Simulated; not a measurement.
`[CH3][Al]([CH3])[OH]` and `[CH3][Ga]([CH3])[OH]` differ in one element.

PBE0-D4/def2-TZVP geometries, multiplicity 1. Each molecule was computed in one conformer, which needn't be the lowest.

Scalar relativity is left out up to krypton.

```csv
property,`[CH3][Al]([CH3])[OH]`
HOMO energy (B3LYP/def2-TZVPP) / eV,-7.41
LUMO energy (ωB97M-V/def2-TZVPP) / eV,1.52
HOMO–LUMO gap (PBE0/def2-TZVPP) / eV,7.72
LUMO energy (PBE0/def2-TZVPP) / eV,0.09
HOMO energy (ωB97M-V/def2-TZVPP) / eV,-9.86
size of the dipole moment (B3LYP/def2-TZVPP) / D,1.28
```

Question: What does the change do to each property? (Estimate.)

Answer: The calculation gave: 
```
                                        property  `[CH3][Ga]([CH3])[OH]`  shift
             HOMO energy (B3LYP/def2-TZVPP) / eV                   -7.50  -0.09
           LUMO energy (ωB97M-V/def2-TZVPP) / eV                    1.45  -0.07
            HOMO–LUMO gap (PBE0/def2-TZVPP) / eV                    7.53  -0.19
              LUMO energy (PBE0/def2-TZVPP) / eV                   -0.20  -0.29
           HOMO energy (ωB97M-V/def2-TZVPP) / eV                   -9.94  -0.08
size of the dipole moment (B3LYP/def2-TZVPP) / D                    1.82   0.54
```

With PBE0 the HOMO falls by 0.09 eV and the LUMO falls by 0.29 eV, so the gap narrows by about 0.20 eV. PBE moves the HOMO by -0.11 eV and ωB97M-V by -0.08 eV. Dipoles are sizes alone; their direction can turn.

B3LYP here is the variant with VWN-RPA as its local correlation; programs differ in this.

Positive LUMOs are unbound, so they and the gaps depend on the basis.

Wall times of runs on species here (11 atoms): PBE0-D4/def2-TZVPP single point (2 runs), 2.1 to 6.5 s each; B97M-V/def2-TZVPP single point (2 runs), 7 to 21 s each; wB97M-V/def2-TZVPP single point (2 runs), 9 to 25 s each; PBE0-D4/def2-TZVP relaxation (2 runs), 47 s to 1.9 min each; PBE0-D4/def2-TZVP vibrational analysis (2 runs), 2.1 to 4.7 min each. They ran on 2 to 4 threads (processor not recorded). The program was a development build.
